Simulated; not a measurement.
Question: The table gives one normalised radial function P(r) = r R(r) (large component) of Ac10+ in [Xe] 4f14 5d10 6s1 (r in bohr). Calculated with a radial shooting solver on a logarithmic mesh with Libxc functionals: Dirac Kohn-Sham, PBE, spin-unpolarised, spherical densities, point nucleus.

r            P
0.0005648   0.0452
0.0007532   0.0551
0.0009966   0.0663
0.001329    0.0795
0.001759    0.0936
0.002346    0.1088
0.003129    0.1232
0.00414     0.1342
0.005521    0.1388
0.007306    0.1316
0.009744    0.1063
0.01289     0.0587
0.0172     -0.0152
0.02293    -0.1053
0.03035    -0.1830
0.04047    -0.2077
0.05355    -0.1328
0.07142     0.0507
0.09526     0.2480
0.126       0.2767
0.1681      0.0242
0.2224     -0.3252
0.2967     -0.3671
0.3957      0.0906
0.5236      0.5632
0.6983      0.4171
0.9239     -0.3307
1.232      -0.9710
1.63       -0.9257
2.175      -0.4537
2.9        -0.1081
3.838      -0.0115

Which n and l does it have? It may be an empty orbital.

Answer: n = 6, l = 0: the number of nodes gives n - l - 1 = 5, the rise at small r points to l (this Dirac orbital starts as r^gamma with gamma = sqrt((l + 1)^2 - (Z/c)^2) = 0.76; the j = 1/2 orbital of l + 1 starts with the same power, but with a smaller coefficient, and then steepens), and the extent must fit the shell. The curve is that of 6s1/2. 6s1/2: eigenvalue -155.75 eV, 5 radial nodes at r = 0.0163, 0.0667, 0.171, 0.379, 0.827 bohr, <r> = 1.44 bohr, 90 % of the charge inside 2.01 bohr.

Time and hardware: the calculation behind this took 0.19 s of wall time on one thread (processor not recorded).
